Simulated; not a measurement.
Abridged output of a molecular run:

```
Functional definition: HF
1797 factors; integrals over basis functions are off by at most 9.5e-4 eV
mean field evaluation 1: about -24595.1117 eV, gradient 3.6e1 eV
mean field evaluation 2: about -24595.4732 eV, gradient 3.6e1 eV
mean field evaluation 4: about -24599.3817 eV, gradient 4.7e0 eV
mean field evaluation 8: about -24599.4622 eV, gradient 3.8e-1 eV
mean field -24599.46339547 eV, -904.0136056682 hartree, gradient 9.5e-6 eV, S^2 0.000000; 0 other end points of the search recorded, 0 dependent functions left out
14 core orbitals not correlated: weight in the atoms' cores, before any rotation towards them, 1.000 or more for the frozen orbitals, at most 0.000 for the correlated occupied ones
reference -24599.46339547 eV, -904.0136056682 hartree; 17, 17 occupied and 275, 275 virtual orbitals, 1797 factors
second order -26.29340743 eV of doubles, -0.00000000 eV of singles
cycle   1  -27.02474307 eV  change   -7.3e-1 eV  update   1.1e-1
cycle   2  -27.73801034 eV  change   -7.1e-1 eV  update   3.4e-2
cycle   3  -27.86788240 eV  change   -1.3e-1 eV  update   1.5e-2
cycle   4  -27.85994516 eV  change    7.9e-3 eV  update   4.1e-3
cycle   5  -27.86040789 eV  change   -4.6e-4 eV  update   1.7e-3
cycle   6  -27.86063644 eV  change   -2.3e-4 eV  update   4.6e-4
cycle   7  -27.86048306 eV  change    1.5e-4 eV  update   1.8e-4
cycle   8  -27.86047955 eV  change    3.5e-6 eV  update   6.0e-5
cycle   9  -27.86049328 eV  change   -1.4e-5 eV  update   2.4e-5
perturbative correction -1.30413664 eV, -0.0479261376 hartree
Total energy: -24628.62802539 eV, -905.0853860494 hartree
```

Its atoms:

Cartesian coordinates in Å:
```
C 1.302 -0.581 1.515
C 0.372 -0.407 0.591
Si -0.118 -1.020 -1.110
C -0.740 0.772 -1.105
C -0.604 0.741 0.427
Cl -0.142 2.287 1.203
H 1.434 0.135 2.323
H 1.977 -1.429 1.489
H -1.183 -2.058 -1.127
H 0.952 -1.401 -2.067
H -1.715 1.067 -1.484
H 0.029 1.418 -1.536
H -1.562 0.476 0.882
```

Question: Which basis set was used?
A. def2-TZVPP
B. cc-pV(D+d)Z
C. cc-pV(Q+d)Z
D. def2-SVP

Answer: A. It gives 306 functions.

Question: Write the keys of the input that set method, charge and spin (a neutral closed shell needs none for the last two).

Answer: 
```yaml
correlation: {method: ccsd_t}
```

Wall-clock time of a run on this molecule (13 atoms): CCSD(T)/def2-TZVPP single point, 7.5 s. It ran on one NVIDIA H100 GPU, with 2 threads of AMD EPYC 7R13. The host and GPU were shared, so the time is rough. The program was a development build.
